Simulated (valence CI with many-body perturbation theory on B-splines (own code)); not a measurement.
## Rg XCIX in brief

Level of theory: relativistic CI+MBPT: three valence electrons over a frozen Dirac-Fock core [Ne], radial functions for each j: 9 s, 9 p, 8 d, 6 f, 3 g, 1 h, with the one-electron correlation potential Σ1, the two-electron term Σ2, the three-electron term Σ3, Breit, model QED; selected CI, second order for the rest, scaled by the run's own slope (own B-spline code, finite nucleus).

No measured spectrum was set against this ion. As an estimate, large intervals hold to a few tenths of a per cent, small ones and those within an open d or f shell to about a per cent. The start configuration was taken from a lighter ion of the sequence.

Levels are named by their leading jj configuration (3d3/2^4 stands for four electrons in 3d with j = 3/2), which in mixed levels can hold well under half, so a name can repeat and another be missing.

Rates and lifetimes use the calculated energies. Strong lines usually hold to 10 to 20 %, long lifetimes can be off by a factor of two.

(1) What is the ground level?

(2) What is the ionisation energy?

(3) What are the static dipole polarisabilities of the lowest levels?

(4) Among levels below 6733.2 eV, which E1 lines absorb most strongly from the ground level?

(5) How well does LS coupling describe the low levels?

(6) Where does the other parity begin?

Answers

(1) (3s^2 3p1/2) J=1/2, composition 100 % 3s²3p ²P°, g = 0.614.

(2) 19112 eV.

(3) (3s^2 3p1/2) J=1/2 0.000282 bohr³, of which the core gives 6.50e-06.

(4) to (3s^2 3d3/2) J=3/2 at 0.3777 nm, f = 1.11; to (3s 3p1/2 3p3/2) J=1/2 at 0.3843 nm, f = 0.393; to (3s 3p1/2 3p3/2) J=3/2 at 0.3876 nm, f = 0.0918.

(5) Among the lowest 20 levels the leading LS term, summed over configurations, holds 60 % on average. For single configurations the figures are 56 % in LS and 92 % in jj coupling. Terms mix most in the J = 5/2 level at 4440.9 eV, where the leading one holds 38 %.

(6) At (3s 3p1/2^2) J=1/2, 325.5 eV.

The run behind this took 13 s (wall time) on one thread of Arm Neoverse V2. The host was shared, so the time is rough.
